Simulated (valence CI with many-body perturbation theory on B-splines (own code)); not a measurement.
**Ds⁸⁷⁺: magnetic and hyperfine properties of the levels**

Level of theory: valence CI with perturbative core correlation (CI+MBPT): five valence electrons over a frozen Dirac-Fock core [Ar], a basis of 7 s, 7 p, 8 d, 6 f, 4 g, 1 h functions for each j, with the one-electron correlation potential Σ1 (screened to all orders), the two-electron term Σ2, the three-electron term Σ3, Breit, model QED; selected single and double excitations, second order for the rest, scaled by the run's own slope (own B-spline code, finite nucleus).

No measured spectrum was set against this ion. As an estimate, large intervals hold to a few tenths of a per cent, small ones and those within an open d or f shell to about a per cent. Excitations out of the core, of the other parity, are not computed and may begin above about 432 eV (a cautious bound); beyond it only levels of the ground parity were kept, without lifetimes. Only levels of the ground parity were solved; by the run's estimate the other parity begins above the list, which can be wrong where configurations are misplaced.

A/g_I is the dipole constant over the nuclear g factor μ/I (μ in nuclear magnetons, uniformly magnetised nucleus), B/Q the quadrupole constant per barn. Both hold the static response of the core; the bare values leave it out. Large factors of s and p1/2 electrons are usually good to 5 to 10 %; those of open d and f shells near neutrality can be off by tens of per cent, and small factors of p3/2, d and f electrons come from cancelling terms and can be off by a factor of two or in sign, in half-filled shells by more. B is blank for J = 1/2, where it vanishes, and for nearly pure S terms. Energies count from the lowest level.

Levels are named by their leading jj configuration (3d3/2^4 stands for four electrons in 3d with j = 3/2), which in mixed levels can hold well under half, so a name can repeat and another be missing. Letters in brackets count levels of one name in rising energy.

```json
{"Level": "(3d3/2^4 3d5/2) J=5/2", "E (× 10³ cm⁻¹)": "0.00", "g": "1.189", "A/g_I (MHz)": "154000", "A/g_I bare": "159000", "B/Q (MHz/b)": "333000", "B/Q bare": "330000"}
{"Level": "(3d3/2^3 3d5/2^2) J=5/2 [a]", "E (× 10³ cm⁻¹)": "3525.5", "g": "1.284", "A/g_I (MHz)": "82000", "A/g_I bare": "87700", "B/Q (MHz/b)": "95000", "B/Q bare": "93300"}
{"Level": "(3d3/2^3 3d5/2^2) J=11/2", "E (× 10³ cm⁻¹)": "3637.7", "g": "1.066", "A/g_I (MHz)": "237000", "A/g_I bare": "240000", "B/Q (MHz/b)": "-75400", "B/Q bare": "-78100"}
{"Level": "(3d3/2^3 3d5/2^2) J=7/2 [a]", "E (× 10³ cm⁻¹)": "3652.3", "g": "1.145", "A/g_I (MHz)": "175000", "A/g_I bare": "180000", "B/Q (MHz/b)": "348000", "B/Q bare": "346000"}
{"Level": "(3d3/2^3 3d5/2^2) J=3/2 [a]", "E (× 10³ cm⁻¹)": "3701.2", "g": "1.071", "A/g_I (MHz)": "243000", "A/g_I bare": "246000", "B/Q (MHz/b)": "293000", "B/Q bare": "292000"}
{"Level": "(3d3/2^3 3d5/2^2) J=9/2", "E (× 10³ cm⁻¹)": "3740.6", "g": "1.105", "A/g_I (MHz)": "207000", "A/g_I bare": "211000", "B/Q (MHz/b)": "373000", "B/Q bare": "371000"}
{"Level": "(3d3/2^3 3d5/2^2) J=5/2 [b]", "E (× 10³ cm⁻¹)": "3811.7", "g": "1.100", "A/g_I (MHz)": "212000", "A/g_I bare": "216000", "B/Q (MHz/b)": "-43100", "B/Q bare": "-42500"}
{"Level": "(3d3/2^3 3d5/2^2) J=7/2 [b]", "E (× 10³ cm⁻¹)": "3862.0", "g": "1.037", "A/g_I (MHz)": "259000", "A/g_I bare": "262000", "B/Q (MHz/b)": "-401000", "B/Q bare": "-400000"}
{"Level": "(3d3/2^3 3d5/2^2) J=1/2", "E (× 10³ cm⁻¹)": "3909.0", "g": "1.640", "A/g_I (MHz)": "-149000", "A/g_I bare": "-139000", "B/Q (MHz/b)": "", "B/Q bare": ""}
{"Level": "(3d3/2^3 3d5/2^2) J=3/2 [b]", "E (× 10³ cm⁻¹)": "4155.8", "g": "0.801", "A/g_I (MHz)": "423000", "A/g_I bare": "424000", "B/Q (MHz/b)": "-427000", "B/Q bare": "-426000"}
```

Time and hardware: the run behind this took 34 s on one thread of Intel Xeon at 2.3 GHz. The host was shared, so the time is rough.
